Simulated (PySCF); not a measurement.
C3H5GeNO, SMILES [Ge@H]1([N]=C[O]1)[CH]=C. Atoms are numbered in the order given.

```xyz
11

C     -2.4025    -0.5444    -0.2210
C     -1.7131     0.5867    -0.0402
Ge     0.1751     0.5073     0.2945
N      1.3945     0.1584    -1.1001
C      1.4474    -1.0290    -0.6148
O      0.6905    -1.3054     0.4667
H     -1.9105    -1.5226    -0.1906
H     -3.4834    -0.5376    -0.3987
H     -2.2224     1.5569    -0.0612
H      0.6727     1.3796     1.4564
H      2.0635    -1.8555    -1.0062
```

Geometry: PBE0-D3(BJ)/def2-SVP. The structure was generated by enumeration; whether it is a known compound was not checked. Other conformers were not sampled.

These are PBE0/pcSseg-1 in PySCF values and carry that method's errors.

GIAO shieldings, no solvent; atoms alike by connectivity are averaged. δ = σ(ref) − σ: ¹³C against TMS (σ = 186.3 ppm); ⁷³Ge against GeH4 (σ = 1658.3 ppm); ¹⁵N against NH3 (σ = 267.4 ppm); ¹⁷O against H2O (σ = 334.2 ppm); ¹H against TMS (σ = 31.56 ppm), references at their B3LYP-D3(BJ)/def2-TZVP geometries, non-relativistic.

### Question
Estimate the chemical shifts. (The exact figures need the calculation; the answer reports its results.)

### Answer

```
nucleus   atoms  count  δ (ppm)
-------  ------  -----  -------
¹³C          C5      1    184.8
¹³C          C1      1    151.7
¹³C          C2      1    141.3
⁷³Ge        Ge3      1    466.0
¹⁵N          N4      1    305.0
¹⁷O          O6      1    239.5
¹H          H11      1     7.94
¹H       H7, H8      2     7.13
¹H          H10      1     6.89
¹H           H9      1     6.83
```
